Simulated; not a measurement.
Gas-phase electronic energies from the program, PBE0-D4/def2-TZVP geometries. CBS: MP2 limit from def2 TZ/QZ plus the TZ coupled-cluster correction, frozen cores. This one scheme is used for every species. DFT in def2-TZVPP. B3LYP here is the variant with VWN-RPA as its local correlation; programs differ in this. One conformer a species, not always the lowest.

Reaction (cleavage of the Si–Si bond): `CO[SiH2][SiH2]O` + NH₃ → `CO[SiH2]N` + silanol

```csv
level,ΔE (kcal/mol),difference from CCSD(T)/CBS
r2SCAN-D4,-18.3,1.0
B3LYP-D4,-18.6,0.7
ωB97X-V,-18.9,0.4
B2PLYP,-20.3,-1.0
HF/def2-TZVPP,-23.2,-3.9
SCS-MP2/def2-TZVPP,-21.6,-2.3
CCSD/def2-TZVPP,-19.9,-0.6
HF/def2-QZVPP,-23.5,-4.2
HF/CBS(def2),-23.5,-4.2
MP2/CBS(def2),-21.2,-1.9
CCSD(T)/CBS,-19.3,0
```

Largest T1 diagnostic among the species: 0.012.

From PBE to PBE0 (25 % exact exchange), in def2-TZVPP and without D4, ΔE moves by −1.6 kcal/mol. The D4 term adds +0.7 kcal/mol with B3LYP and +0.5 kcal/mol with PBE0; it sums over pairs of atoms, weighted by their polarisabilities, and B3LYP, whose exchange is more repulsive, gets the larger term. In def2-TZVPP, CCSD(T) changes the Hartree–Fock value by +3.8 kcal/mol (the triples alone add +0.5 kcal/mol) and MP2 changes it by +1.9 kcal/mol.

CCSD(T)/CBS has its own doubt, a few kJ/mol and more with outer-core shells, so smaller differences from it don't rank the levels.

Wall times of runs on species here (4 to 13 atoms): PBE0-D4/def2-TZVPP single point (4 runs), 0.46 to 3.4 s each on 2 threads, plus one NVIDIA H100 GPU for one of the runs; CCSD(T)/def2-QZVPP single point (2 runs), 10 to 20 s each on 2 threads, plus one NVIDIA H100 GPU for one of the runs. The processor was AMD EPYC 7R13 (where recorded). Some hosts and some GPUs were shared with other jobs. The program was a development build.
